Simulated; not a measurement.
Values are calculated unless marked as measured or tabulated.
Pb3+, configuration [Kr] 4d10 4f14 5s2 5p5.75 5d10 6s1 6d0.25 (fractional occupations, a model configuration). Level of theory: scalar-relativistic Kohn-Sham, r2SCAN, spin-polarised, spherical densities, finite nucleus; open shells are filled with parallel spins first (spin-orbit coupling, left out, can overturn this in heavy ions); meta-GGA in the generalised Kohn-Sham scheme; Fermi nuclear charge, rms radius 5.5012 fm (a radial shooting solver on a logarithmic mesh with Libxc functionals).

Local quantities along the radius. ELF = 1/(1 + alpha^2) is the electron localisation function; alpha = (tau - tau_W)/tau_unif compares the Pauli kinetic energy density with that of the uniform gas (summed over spins); r v_xc is r times the local exchange-correlation potential of spin up (hartree bohr, multiplicative part alone); -r V(r) is the screened charge that the Kohn-Sham potential of spin up presents (atomic units). tau is taken from the large components.

r (bohr),ELF,alpha,r v_xc,-r V(r)
0.001339,0.999,0.02473,-0.1855,81.34
0.001572,0.999,0.02646,-0.2039,81.22
0.00183,0.999,0.02855,-0.2237,81.08
0.002147,0.999,0.03136,-0.2471,80.91
0.00252,0.999,0.03501,-0.2732,80.71
0.002934,0.998,0.03954,-0.3005,80.49
0.003443,0.998,0.04586,-0.3318,80.22
0.004008,0.997,0.05397,-0.3639,79.92
0.004703,0.996,0.06576,-0.4001,79.56
0.005519,0.993,0.08257,-0.4385,79.14
0.006425,0.989,0.1058,-0.4768,78.69
0.00754,0.980,0.1423,-0.5193,78.14
0.008849,0.962,0.1990,-0.5641,77.51
0.0103,0.926,0.2834,-0.6071,76.84
0.01209,0.848,0.4236,-0.6416,76.02
0.01407,0.718,0.6272,-0.6359,75.10
0.01651,0.540,0.9233,-0.5828,73.97
0.01938,0.393,1.242,-0.5753,72.75
0.02256,0.334,1.411,-0.6514,71.52
0.02648,0.365,1.319,-0.6984,70.03
0.03082,0.472,1.057,-0.7906,68.49
0.03617,0.616,0.7887,-0.9268,66.72
0.04245,0.717,0.6286,-1.018,64.71
0.04941,0.742,0.5901,-1.071,62.59
0.05799,0.683,0.6810,-1.094,60.15
0.06805,0.532,0.9370,-1.053,57.46
0.07922,0.385,1.264,-1.028,54.73
0.09297,0.356,1.344,-0.9990,51.64
0.1082,0.473,1.056,-1.248,48.78
0.127,0.641,0.7477,-1.440,45.54
0.149,0.715,0.6320,-1.519,42.09
0.1735,0.649,0.7349,-1.458,38.66
0.2036,0.427,1.160,-1.276,34.91
0.2389,0.283,1.590,-1.125,31.13
0.2782,0.393,1.242,-1.436,27.94
0.3264,0.623,0.7786,-1.707,24.54
0.38,0.717,0.6287,-1.823,21.38
0.446,0.677,0.6909,-1.718,18.21
0.5233,0.509,0.9830,-1.517,15.39
0.6093,0.334,1.411,-1.335,13.04
0.715,0.337,1.404,-1.372,11.04
0.8323,0.514,0.9723,-1.462,9.414
0.9768,0.657,0.7225,-1.480,7.888
1.146,0.661,0.7156,-1.443,6.642
1.334,0.581,0.8486,-1.343,5.712
1.566,0.456,1.091,-1.209,4.996
1.838,0.339,1.397,-1.071,4.504
2.139,0.251,1.726,-0.8757,4.115
2.511,0.163,2.263,-0.7009,3.829
2.923,0.075,3.519,-0.4763,3.547
3.43,0.025,6.229,-0.4608,3.498
4.025,0.013,8.566,-0.4126,3.431
4.686,0.010,9.990,-0.3699,3.378
5.499,0.006,13.41,-0.3094,3.312
6.453,0.002,23.12,-0.2284,3.229
7.512,0.000,50.00,-0.1465,3.147
8.815,0.000,150.3,-0.07426,3.074

On this mesh the ELF has minima near r = 0.023, 0.093, 0.24, 0.61 bohr, which separate the shells, and maxima near 0.049 (0.74), 0.15 (0.71), 0.38 (0.72), 1.1 (0.66).

Timing: the run behind this took 0.25 s on one thread (processor not recorded).
